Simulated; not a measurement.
A set of 12 reactions (redistribution), with CCSD(T)/CBS values in kJ/mol:

```
                                                                                     reaction     ΔE
                                                       `COB(F)OC` + `FB(Br)Br` → 2 `COB(F)Br`  -18.8
                              `[F][Mg][F]` + `FC1=N[SiH]1Cl` → `[F][Mg][Cl]` + `FC1=N[SiH]1F`  -60.9
                   `C=C[SiH3]` + `[F][GeH2][O][GeH3]` → `[F][GeH2][O][SiH3]` + `C=[CH][GeH3]`  -54.9
                  `O[Si](F)(F)F` + `[NH2][GeH2][CH2]Cl` → `O[Si](F)(F)CCl` + `[NH2][GeH2][F]`   63.3
            `[F][GeH2][O]C(F)(F)F` + `C=C(C)[SiH3]` → `C=[C](C)[GeH2][F]` + `FC(F)(F)O[SiH3]`  -41.1
                    `O[SiH](F)O[SiH2]Cl` + `[SeH]C1CO1` → `O[SiH](F)[SeH]` + `Cl[SiH2]OC1CO1`   81.2
                                  `OB1O[SiH2]1` + `C1[SiH2]S1` → `B1O[SiH2]1` + `OC1[SiH2]S1`  211.2
                  `[SeH][SiH2][TeH]` + `N[SiH2][SbH2]` → `N[SiH2][SiH2][SeH]` + `[SbH2][TeH]`   10.5
                                `COB(F)OC` + `N=[C](S)[SnH3]` → `COB(F)S` + `CO[C](=N)[SnH3]`   52.8
`N=C(O)[SiH](N)O` + `[OH][GeH2][SiH2][SiH3]` → `N[SiH](O)[SiH2][SiH3]` + `N=[C](O)[GeH2][OH]`   40.6
                    `OB(F)[SiH3]` + `O[SiH2][SnH2][Cl]` → `O[SiH2]B(O)F` + `[SiH3][SnH2][Cl]`    1.3
                     `C[Si](N)(S)Cl` + `[CH3][GaH][Cl]` → `C[Si](N)(Cl)Cl` + `[CH3][GaH][SH]`   -9.3
```

Computed with an electronic-structure code on PBE0-D4/def2-TZVP structures; ΔE is electronic, products minus reactants. CCSD(T)/CBS adds triple-zeta CCSD(T) − MP2 to the extrapolated MP2 energy (def2 sets, frozen cores). This one scheme is used for every species. DFT in def2-TZVPP. def2 core potentials past Kr. For Br, Ga, Ge, Mg, Sb, Se, Sn, Te outer-core shells are correlated without core-valence functions, which leaves a few kJ/mol of doubt a bond. Scalar relativity is left out up to krypton. Each species was taken in one conformer, which may not be the lowest.

(1) Give the mean, mean absolute and largest difference (level minus CCSD(T)/CBS, kJ/mol) for: PBE-D4, r2SCAN-D4, PBE0-D4, ωB97X-V, ωB97M-V, PBE, r2SCAN, HF/def2-TZVPP, MP2/def2-TZVPP, SCS-MP2/def2-TZVPP, CCSD/def2-TZVPP, CCSD(T)/def2-TZVPP, HF/def2-QZVPP, MP2/def2-QZVPP. (Best estimate.)

The largest T1 diagnostic in the set is 0.017, for `B1O[SiH2]1` (customary mark 0.02).

CCSD(T)/CBS is a level of theory with its own doubt, and the functionals carry their triple-zeta basis error, so these figures describe this set and don't rank the functionals.

## Answers

(1) The program gave:
```json
{"level": "PBE-D4", "mean": "-2.6", "mean absolute": "8.4", "largest": "-17.7"}
{"level": "r2SCAN-D4", "mean": "-1.2", "mean absolute": "3.8", "largest": "-9.1"}
{"level": "PBE0-D4", "mean": "-2.0", "mean absolute": "4.9", "largest": "-13.5"}
{"level": "ωB97X-V", "mean": "-2.7", "mean absolute": "4.9", "largest": "-13.8"}
{"level": "ωB97M-V", "mean": "-1.1", "mean absolute": "3.5", "largest": "-10.8"}
{"level": "PBE", "mean": "-3.1", "mean absolute": "8.0", "largest": "-19.3"}
{"level": "r2SCAN", "mean": "-1.3", "mean absolute": "3.8", "largest": "-9.0"}
{"level": "HF/def2-TZVPP", "mean": "-2.3", "mean absolute": "6.1", "largest": "-28.4"}
{"level": "MP2/def2-TZVPP", "mean": "1.6", "mean absolute": "2.7", "largest": "8.0"}
{"level": "SCS-MP2/def2-TZVPP", "mean": "0.7", "mean absolute": "2.5", "largest": "6.7"}
{"level": "CCSD/def2-TZVPP", "mean": "-0.3", "mean absolute": "2.3", "largest": "-7.0"}
{"level": "CCSD(T)/def2-TZVPP", "mean": "-0.2", "mean absolute": "1.8", "largest": "-5.2"}
{"level": "HF/def2-QZVPP", "mean": "-1.7", "mean absolute": "6.4", "largest": "-26.4"}
{"level": "MP2/def2-QZVPP", "mean": "1.9", "mean absolute": "2.4", "largest": "7.4"}
```

Wall times of runs on species here (3 to 14 atoms): PBE-D4/def2-TZVPP single point (46 runs), 0.5 to 6 s each on 2 to 4 threads, plus one NVIDIA H100 GPU for one of the runs; r2SCAN-D4/def2-TZVPP single point (46 runs), 1.2 to 11 s each on 2 to 4 threads, plus one NVIDIA H100 GPU for one of the runs; B97M-V/def2-TZVPP single point (32 runs), 1.7 to 32 s each on 2 to 4 threads; CCSD(T)/def2-QZVPP single point (4 runs), 8 to 20 s each on 2 to 4 threads, plus one NVIDIA H100 GPU for 2 of the runs; PBE0-D4/def2-TZVP relaxation (46 runs), 2.8 s to 3.1 min each on 2 to 4 threads, plus one NVIDIA H100 GPU for 3 of the runs; PBE0-D4/def2-TZVP vibrational analysis (32 runs), 5.5 s to 3.6 min each on 2 to 4 threads. They ran on various AMD EPYC, Arm Neoverse and Intel Xeon processors (where recorded). Some hosts and some GPUs were shared, and the program was a development build.
